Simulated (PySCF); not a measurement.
## A series of derivatives of Cc1cnoc1[SiH3]

Parent skeleton `[CH3:1][c:2]1[cH:3][n:4][o:5][c:6]1[SiH3:7]`; one hydrogen on atom 1 is replaced by X. Hydrogens on one atom are averaged.

Computed data (PySCF 2.14.0 with density-fitted response routines): geometry from GFN2-xTB, shieldings: GIAO PBE0/pcSseg-1. One computed conformer, rapidly exchanging positions averaged, isolated molecule, non-relativistic Hamiltonian.

References, each an isolated molecule treated in the same way: TMS for ¹³C and ²⁹Si and ¹H; ¹⁵N vs NH3; H2O for ¹⁷O.

Parent (X = H): C1 10.6, C2 133.2, C3 154.6, N4 442.5, O5 428.9, C6 168.3, Si7 -92.2, H(C1) 2.36, H(C3) 8.24 ppm. Effects are Δδ = δ(X) − δ(H), positive for deshielding.

Question: Give Δδ (ppm) for X = N=CH2, OC2H5, OSiH3, NMe2, CH2CN, C2H5, allyl, OCH3.

Answer: 
```
    X                 SMILES     C1    C2    C3    N4    O5    C6   Si7  H(C1)  H(C3)
N=CH2      C=NCc1cnoc1[SiH3]  +50.4  +2.0  -4.6  +0.5  +1.1  +5.1  +2.2  +2.59  -0.01
OC2H5      CCOCc1cnoc1[SiH3]  +59.2  +2.2  -5.6  +0.6  -0.6  +4.0  +5.4  +2.44  -0.10
OSiH3  [SiH3]OCc1cnoc1[SiH3]  +53.7  +3.3  -5.8  +1.5  -1.4  +2.8  +6.6  +2.78  -0.13
 NMe2    CN(C)Cc1cnoc1[SiH3]  +45.3  +4.3  -2.9  +3.1  +1.9  +7.9  +0.9  +1.11  -0.08
CH2CN     N#CCCc1cnoc1[SiH3]  +13.8  -0.1  -1.8  +0.0  +6.1  +6.7  +2.9  +0.56  -0.03
 C2H5       CCCc1cnoc1[SiH3]  +18.2  +5.8  +1.3  -1.7  +5.8  +0.8  +1.1  +0.34  -0.04
allyl     C=CCCc1cnoc1[SiH3]  +16.0  +3.8  -1.3  -0.9  +1.4  +2.7  +2.4  +0.39  -0.07
 OCH3       COCc1cnoc1[SiH3]  +60.3  +2.0  -5.8  +1.0  -0.3  +4.7  +4.1  +2.37  -0.11
```

Question: Which position responds most, and to which substituents?

Answer: C1: from +13.8 ppm with CH2CN to +60.3 ppm with OCH3.

Unscaled 17O shifts of doubly bonded oxygen tend to come out too high, by tens of ppm or more. Experimental scales use liquid or dissolved standards, which lie at an offset from isolated NH3 (liquid NH3: subtract about 20 ppm) and H2O (liquid H2O: subtract about 36 ppm). Unscaled 15N shifts of sp2 nitrogen come out 20 to 40 ppm too high even then.

Time and hardware: 9 timed runs behind this (PBE0/pcSseg-1 NMR shielding; inputs of 14 to 22 atoms) took 43 s to 1.8 min of wall time each (median 74 s), on one thread of Arm Neoverse N1 or Arm Neoverse V1. The hosts were shared with other jobs.
